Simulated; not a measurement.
Program: an electronic-structure code. Geometries: PBE0-D4/def2-TZVP. ΔE: electronic, gas phase. CCSD(T)/CBS is the MP2 limit (def2-TZVPP, def2-QZVPP) plus CCSD(T) − MP2 in def2-TZVPP, frozen cores. This one scheme is used for every species. Functionals use def2-TZVPP. One conformer a species, not always the lowest.

Reaction (ligand exchange at the Si–C bond): `[AlH2][CH2][SiH2]CCl` + `O[SiH3]` → `[SiH3]O[SiH2]CCl` + `[CH3][AlH2]`

```json
{"level": "PBE-QIDH", "ΔE (kJ/mol)": "-94.2"}
{"level": "CCSD/def2-SVP", "ΔE (kJ/mol)": "-98.8"}
{"level": "MP2/def2-TZVPP", "ΔE (kJ/mol)": "-96.7"}
{"level": "HF/def2-QZVPP", "ΔE (kJ/mol)": "-120.7"}
```

(1) What does CCSD(T)/CBS give? (Estimate.)

Largest T1 diagnostic among the species: 0.011.

Answers

(1) Computed: -97.9 kJ/mol. The listed levels differ from it by 3.7, -0.9, 1.2, -22.8 kJ/mol.

From BLYP to BHLYP (50 % exact exchange), in def2-TZVPP and without D4, ΔE moves by −10.3 kJ/mol. Leaving LDA and LC-ωPBE aside and taking each functional with its dispersion term where it has one, the values, not all of them listed here, spread over 25.4 kJ/mol, from BHLYP-D4 to PBE-D4.

CCSD(T)/CBS has its own doubt, a few kJ/mol and more with outer-core shells, so smaller differences from it don't rank the levels.

Wall-clock times of runs on species here (6 to 13 atoms): PBE-D4/def2-TZVPP single point (4 runs), 1.1 to 9.6 s each on 2 to 4 threads; CCSD(T)/def2-QZVPP single point, 6.2 min on 2 threads. They ran on AMD EPYC 7571 or Arm Neoverse V1 (where recorded). Some hosts were shared, so the times are rough. The program was a development build.
